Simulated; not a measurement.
Task: Spin polarisation of the 5d2 shell in Hf. Start: [Xe] 4f14 5d(up 1, down 1) 6s2; electrons of 5d are moved from spin down to spin up, other shells keep equal spins. Method: scalar-relativistic Kohn-Sham, PBEsol, spin-polarised, spherical densities, point nucleus; computed with a radial shooting solver on a logarithmic mesh with Libxc functionals. Estimate the energy gained and the exchange splitting at a moment of 2 Bohr magnetons.

Result: At moment 2 the spin-polarisation energy is -0.545 eV and the 5d exchange splitting 1.091 eV, that is 0.545 eV per Bohr magneton; E = -I m^2/4 would give I = 0.545 eV.

Of two timed runs behind this, the shorter took 0.35 s of wall time and the longer 0.36 s, on one thread (processor not recorded).
